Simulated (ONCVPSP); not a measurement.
bismuth: ONCV pseudisation with LDA (Perdew-Wang 92), scalar-relativistic reference atom.

Input for ONCVPSP 4.0.1:

```
# ATOM AND REFERENCE CONFIGURATION
# atsym  z   nc   nv     iexc    psfile
  Bi 83.00   13    1  -001012      upf
#
#   n    l    f
    1    0    2.00
    2    0    2.00
    2    1    6.00
    3    0    2.00
    3    1    6.00
    3    2   10.00
    4    0    2.00
    4    1    6.00
    4    2   10.00
    4    3   14.00
    5    0    2.00
    5    1    6.00
    5    2   10.00
    6    0    2.00
#
# PSEUDOPOTENTIAL AND OPTIMIZATION
# lmax
    1
#
#   l,   rc,      ep,       ncon, nbas, qcut
    0    1.65    0.00    4    8    4.90
    1    1.65    0.20    4    7    5.10
#
# LOCAL POTENTIAL
# lloc, lpopt,  rc(5),   dvloc0
    0    5    1.65    0.00
#
# VANDERBILT-KLEINMAN-BYLANDER PROJECTORs
# l, nproj, debl
    0    0    1.40
    1    2    0.80
#
# MODEL CORE CHARGE
# icmod, fcfact, rcfact
    4    0.65    0.00
#
# LOG DERIVATIVE ANALYSIS
# epsh1, epsh2, depsh
   -3.00    5.00    0.02
#
# OUTPUT GRID
# rlmax, drl
    6.00    0.01
#
# TEST CONFIGURATIONS
# ncnf
    4
# nvcnf
#   n    l    f
    2
    6    0    2.00
    6    1    3.00
#
    2
    6    0    2.00
    6    1    2.00
#
    2
    6    0    2.00
    6    1    1.00
#
    2
    6    0    1.00
    6    1    4.00
#
```

Command:

```bash
oncvpsp.x < Bi.dat > Bi.out
```

Resulting log (shortened: citation, most of the input echo, consistency checks and plot data are left out):

```
ONCVPSP  (Optimized Norm-Conservinng Vanderbilt PSeudopotential)
scalar-relativistic version 4.0.1

#   n    l    f        energy (Ha)
    1    0    2.00    -3.3312004E+03
    2    0    2.00    -5.9942358E+02
    2    1    6.00    -5.1299844E+02
    3    0    2.00    -1.4546915E+02
    3    1    6.00    -1.2078742E+02
    3    2   10.00    -9.5988410E+01
    4    0    2.00    -3.4160625E+01
    4    1    6.00    -2.6073427E+01
    4    2   10.00    -1.6837030E+01
    4    3   14.00    -6.6590437E+00
    5    0    2.00    -6.8418692E+00
    5    1    6.00    -4.5595104E+00
    5    2   10.00    -2.0226498E+00
    6    0    2.00    -1.4874546E+00

Reference configufation results
  iterations    22
  all-electron total energy (Ha)   -2.15175682D+04

Begin loop to  construct optimized pseudo wave functions
and semi-local pseudopoentials for all angular momenta

Calculating optimized projector #   1

 for l=   0

    Fraction of norm inside rc  0.289401
    Optimizing pswf for qcut=   4.90 a_B^-1,  ecut=  11.98 Ha
    Residual kinetic energy error=  2.80D-04 Ha
 ERROR pspot:  first pseudo wave function has node,          program will stop
 ERROR pspot: try changing psp parameters for this l
```

The run stopped because the optimised pseudo-wave of the first projector has a node, so the radial equation cannot be inverted for a potential.

The run took about 0.24 s on one core of a shared server CPU.
